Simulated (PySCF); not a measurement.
Order these species by their calculated properties.

Species are written as SMILES; each is one conformer at its optimised geometry, gas phase, non-relativistic unless stated. Electronic properties by PySCF.

Dipoles, sizes and rotational constants follow the conformer. The torsions of the flexible species, by atom-mapped SMILES:
- `[CH3:1][C:2](=[O:3])/[CH:4]=[C:5](/[Cl:6])[CH2:7][Cl:8]`: C1–C2–C4–C5 172°, C4–C5–C7–Cl8 -115°
- `[CH3:1][O:2][c:3]1[cH:4][cH:5][cH:6][s:7]1`: C1–O2–C3–C4 179°
- `[CH3:1][CH2:2]/[CH:3]=[C:4](/[Cl:5])[C:6](=[O:7])[Cl:8]`: C1–C2–C3–C4 -100°, C3–C4–C6–O7 13°
- `[CH3:1][C:2](=[O:3])[c:4]1[cH:5][cH:6][p:7][cH:8][p:9]1`: C1–C2–C4–C5 1°
- `[H]/[P:4]=[P:3]\[CH2:2][SiH3:1]`: Si1–C2–P3–P4 -88°
- `[F:1][CH2:2][C@H:3]1[CH2:4][CH2:5][NH:6]1`: F1–C2–C3–C4 78°
- `[CH3:1][O:2]/[C:3]([F:4])=[CH:5]/[CH:6]([F:7])[F:8]`: C1–O2–C3–F4 0°, C3–C5–C6–F7 122°
- `[CH3:1][PH+:2]([CH3:3])[CH:4]1[CH2:5][CH2:6]1`: C1–P2–C4–C5 152°
- `[OH:1][C:2]1([C:3]([F:4])([F:5])[F:6])[CH2:7][CH2:8]1`: O1–C2–C3–F4 -175°, H–O1–C2–C3 66°
- `[CH3:1][c:2]1[p:3][cH:4][p:5][cH:6][c:7]1[CH:8]=[O:9]`: C6–C7–C8–O9 180°
- `[CH3:1][CH2:2][C@@H:3]1[CH2:4][P@H+:5]1[CH3:6]`: C1–C2–C3–C4 154°

The conformers of `CN1C=CN(C)[PH]1=O` and `F[C@H]1CC[NH2+]C1` aren't listed.

Question: Rank by electronic spatial extent ⟨r²⟩ about the centre of nuclear charge, lowest first (PBE0/def2-SVPD at GFN2-xTB geometries).
A. `COc1cccs1`
B. `CC(=O)/C=C(/Cl)CCl`
C. `CC/C=C(/Cl)C(=O)Cl`
D. `FC[C@H]1CCN1`
E. `[H]/P=P\C[SiH3]`
F. `CC(=O)c1ccpcp1`
G. `CP1C=C1`

Answer: G (339 bohr²), D (629 bohr²), E (811 bohr²), A (845 bohr²), C (1560 bohr²), B (1648 bohr²), F (1663 bohr²).

Question: Rank by HOMO–LUMO gap, lowest first (PBE0/def2-SVPD at GFN2-xTB geometries).
A. `CP1C=C1`
B. `[H]/P=P\C[SiH3]`
C. `CO/C(F)=C/C(F)F`
D. `CN1C=CN(C)[PH]1=O`
E. `C[PH+](C)C1CC1`

Answer: B (4.64 eV), D (5.90 eV), A (6.22 eV), C (7.43 eV), E (9.49 eV).

By how much do the two ends of that ranking differ?

By 4.85 eV, between `C[PH+](C)C1CC1` and `[H]/P=P\C[SiH3]`.

Question: Rank by HOMO energy, highest first (PBE0/def2-SVPD at GFN2-xTB geometries).
A. `C[PH+](C)C1CC1`
B. `CN1C=CN(C)[PH]1=O`
C. `FC[C@H]1CCN1`
D. `s1c(OC)ccc1`
E. `C1C(O)(C(F)(F)F)C1`
F. `[H]/P=P\C[SiH3]`
G. `C#CC(C)=O`
H. `CP1C=C1`

Answer: B (-5.56 eV), D (-6.11 eV), H (-6.61 eV), C (-6.76 eV), F (-7.26 eV), G (-7.96 eV), E (-8.38 eV), A (-13.32 eV).

Question: Rank by lowest singlet excitation, highest first (TDDFT PBE0/def2-SVPD at GFN2-xTB geometries).
A. `FC[C@H]1CCN1`
B. `[H]/P=P\C[SiH3]`
C. `F[C@H]1CC[NH2+]C1`
D. `FC(F)/C=C(\F)OC`
E. `Cc1pcpcc1C=O`
F. `C1([PH+](C)C)CC1`
G. `OC1(C(F)(F)F)CC1`
H. `CC(=O)c1ccpcp1`

Answer: C (8.70 eV), F (8.29 eV), G (7.46 eV), D (6.44 eV), A (6.09 eV), B (3.59 eV), E (3.32 eV), H (2.97 eV).

Question: Rank by smallest rotational constant, highest first (GFN2-xTB).
A. `C[PH+](C)C1CC1`
B. `CC(=O)c1ccpcp1`
C. `CC/C=C(/Cl)C(=O)Cl`
D. `CC[C@@H]1C[P@H+]1C`
E. `COC1=CC=CS1`
F. `CP1C=C1`

Answer: F (4.711 GHz), A (1.547 GHz), D (1.460 GHz), E (1.400 GHz), C (0.701 GHz), B (0.641 GHz).

Question: Rank by static isotropic polarisability, lowest first (PBE0/def2-SVPD at GFN2-xTB geometries).
A. `C(F)(F)(C1(CC1)O)F`
B. `Cc1pcpcc1C=O`
C. `N1CC[C@@H]1CF`
D. `COC1=CC=CS1`
E. `F[C@H]1CC[NH2+]C1`
F. `CO/C(F)=C/C(F)F`
G. `C(C)(=O)/C=C(/Cl)CCl`

Answer: E (48.9 au), A (52.8 au), C (55.4 au), F (58.8 au), D (79.4 au), G (95.0 au), B (124.5 au).

Give the two extremes of that set as polarisability volumes in Å³.

`F[C@H]1CC[NH2+]C1`: 7.25 Å³; `Cc1pcpcc1C=O`: 18.45 Å³.

Run times: 15 timed runs behind this (inputs of 9 to 18 atoms) took 5.5 s to 2.2 min of wall time each (median 39 s), on one thread of various Arm Neoverse and Intel Xeon processors (where recorded). Some hosts were shared, so the times are rough.
